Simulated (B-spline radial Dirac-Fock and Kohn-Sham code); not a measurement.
The L2-M23M23 Auger spectrum of At⁵⁵⁺

System: At⁵⁵⁺, configuration 1s2 2s2 2p6 3s2 3p6 3d10 4s2.

Calculated with a radial finite-basis atomic code, using ΔSCF Dirac-Fock with Breit, self-energy and vacuum polarisation, finite nucleus, configuration average. The two-hole levels come from diagonalising the Coulomb interaction among the jj configurations; intensities are independent-particle Coulomb rates. Kinetic energies are from the vacuum level. The model has no electron correlation.

```tsv
kinetic energy (eV)	J	leading jj holes (weight)	leading LS term (weight)	intensity (%)
5794.8	0	M2M2 (1.00)	³P0 (0.65)	26.7
6422.0	2	M2M3 (1.00)	¹D2 (0.68)	49.4
6433.7	1	M2M3 (1.00)	³P1 (1.00)	22.8
7026.6	0	M3M3 (1.00)	¹S0 (0.65)	0.7
7049.7	2	M3M3 (1.00)	³P2 (0.68)	0.5
```

The strongest line, by its leading LS label ¹D2, lies at 6422.0 eV. The mean weight of the leading component is 1.00 in jj and 0.73 in LS coupling, so jj labels describe these levels better.
